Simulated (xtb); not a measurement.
xtb was given this input:
```
$ xtb mol.xyz --gfn 2 --chrg 1 --opt vtight --json

# file mol.xyz
4

F      0.16600115     1.08449490    -0.63470322
O      0.15659167     0.02292119     0.27725844
F      0.15042659    -1.11769575    -0.65747331
H     -0.44034490     0.05539610     0.96861702
```

Problem. What is the computed total energy at the end of the optimisation (GFN2-xTB (xtb 6.7.1))?

Solution. -13.2277 Eh

Problem. What HOMO-LUMO gap does GFN2-xTB give?

Solution. 6.54 eV
